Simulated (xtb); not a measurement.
Intended: hydrogen bromide (HBr), singlet, at a GFN2-xTB geometry, atoms displaced at random by about 0.06 Å a coordinate, xtb 6.7.1 with GFN2-xTB.

xtb was given this input:
```
$ xtb mol.xyz --gfn 2 --chrg 0 --uhf 0 --opt --alpb watr --json

# file mol.xyz
2

Br     0.02175775     0.06330472    -0.03207820
H     -0.12396109     0.02995556     1.34882826
```

The log (banner, timings and long lists left out):

```
   ID    Z sym.   atoms
    1   35 Br     1
    2    1 H      2

           -------------------------------------------------
          |                Calculation Setup                |
           -------------------------------------------------

########################################################################
[ERROR] Program stopped due to fatal error
-2- Could not setup defaults
-1- solv_model_loadInternalParam: solvent: 'watr' is not parametrized
########################################################################
```

Problem. Why isn't this the intended calculation, and what should change?

Solution. The solvent name is misspelt. The program stops before any SCF cycle: `-1- solv_model_loadInternalParam: solvent: 'watr' is not parametrized`. Mend: a solvent from the ALPB list, or none as in the mended run.
```diff
-$ xtb mol.xyz --gfn 2 --chrg 0 --uhf 0 --opt --alpb watr --json
+$ xtb mol.xyz --gfn 2 --chrg 0 --uhf 0 --opt --json
```
The mended run converges to -4.58872 Eh.
